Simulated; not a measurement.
## Energy profile

The step: SiH₂Cl₂ ([Cl][SiH2][Cl]) + CH₅N ([CH3][NH2]) → CH₅Cl₂NSi ([CH3][NH][SiH]([Cl])[Cl]) + H₂; bonds formed: Si1–N7, H2–H6; bonds broken: Si1–H2, H6–N7 (atoms numbered as in the saddle structure below).

Si1  (-1.078, 0.625, -0.308)
H2  (-0.009, 2.029, -0.094)
Cl3  (-0.733, 0.889, -2.331)
Cl4  (-2.456, 1.718, 0.786)
H5  (-1.863, -0.635, -0.403)
H6  (0.587, 1.229, 0.239)
N7  (0.421, -0.010, 0.562)
C8  (1.084, -1.224, 0.093)
H9  (0.272, -0.021, 1.568)
H10  (1.329, -1.110, -0.962)
H11  (0.438, -2.099, 0.202)
H12  (2.007, -1.391, 0.648)
(Å)

Electronic energies by CCSD(T) at an estimated basis limit (MP2 extrapolated from triple and quadruple zeta, plus CCSD(T) − MP2 in triple zeta), on PBE0-D4/def2-TZVP structures; CH₇Cl₂NSi, closed shell; no counterpoise correction. Program: an electronic-structure code. Basis: def2-TZVPP and def2-QZVPP. Cores are frozen in the correlated methods. Extrapolation: Hartree–Fock as exp(−7.88 √X), correlation as X^−2.97.

Give the profile in kcal/mol, counted from the separated reactants. (Judge from chemistry; the value comes from the calculation.)

The calculation gives:
```json
{"point": "separated: SiH₂Cl₂ (linked as [Cl][SiH2][Cl]; Si1, H2, Cl3, Cl4, H5; singlet) + CH₅N (linked as [CH3][NH2]; H6, N7, C8, H9, H10, H11, H12; singlet)", "kcal/mol": "0.00"}
{"point": "start structure", "kcal/mol": "-8.48"}
{"point": "saddle", "kcal/mol": "36.97"}
{"point": "end structure", "kcal/mol": "-13.83"}
{"point": "separated: CH₅Cl₂NSi (linked as [CH3][NH][SiH]([Cl])[Cl]; Si1, Cl3, Cl4, H5, N7, C8, H9, H10, H11, H12; singlet) + H₂ (H2, H6; singlet)", "kcal/mol": "-13.04"}
```

T1 diagnostic: at most 0.011.

For scale, one of the runs: CCSD(T)/def2-TZVPP, 286 basis functions, launched by `dft run in.yaml --threads 8 --pin off --events-out ev --progress --plain --max-ram 19148MiB`. Hardware: 8 CPU threads of an Arm Neoverse V2, shared host. Wall time 2.8 min; peak host memory 8.2 GiB.
